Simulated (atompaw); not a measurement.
# PBEsol PAW (atompaw) dataset for Sm, scalar-relativistic all-electron reference.

* Element: samarium (Sm)
* Generator: atompaw 4.2.0.5
* Type: PAW
* Functional: PBEsol
* Relativity: scalar-relativistic
* Frozen core: [Kr] 4d10 4f6
* Valence charge: 10
* Reference configuration: 5s2 5p6 5d0 6s2 6p0
* Partial waves: 5s (bound); 6s (bound); 5p (bound); 6p (bound, empty); 5d (bound, empty); 5d channel at 0.3 Ry
* Local potential: ultrasoft scheme with l = 3 at 0 Ry, radius 2.60 bohr
* Core correction: smooth core density matched at 2.80 bohr
* Augmentation charge: besselshape compensation charge, radius 2.70 bohr; PAW radius 3.00 bohr; waves and projectors: bloechl

All-electron outer shells of the reference configuration (PBEsol, scalar-relativistic, ld1.x):

```json
{"shell": "4d", "level (eV)": "-128.69", "outermost node (bohr)": "0.28", "outermost maximum (bohr)": "0.59"}
{"shell": "5s", "level (eV)": "-43.30", "outermost node (bohr)": "0.69", "outermost maximum (bohr)": "1.27"}
{"shell": "5p", "level (eV)": "-23.25", "outermost node (bohr)": "0.74", "outermost maximum (bohr)": "1.43"}
{"shell": "6s", "level (eV)": "-3.60", "outermost node (bohr)": "1.70", "outermost maximum (bohr)": "3.66"}
{"shell": "4f", "level (eV)": "-2.51", "outermost node (bohr)": "–", "outermost maximum (bohr)": "0.61"}
{"shell": "5d", "level (eV)": "-1.70", "outermost node (bohr)": "0.84", "outermost maximum (bohr)": "2.17"}
{"shell": "6p", "level (eV)": "-1.19", "outermost node (bohr)": "2.06", "outermost maximum (bohr)": "4.94"}
```

(1) Is a potential produced?

Answers

(1) No. atompaw 4.2.0.5 stopped with "atompaw: terminating projector 1000": the iteration for the Blöchl projector did not settle.

Timing: the atompaw run behind this lasted 26 s of wall time on one thread (processor not recorded).
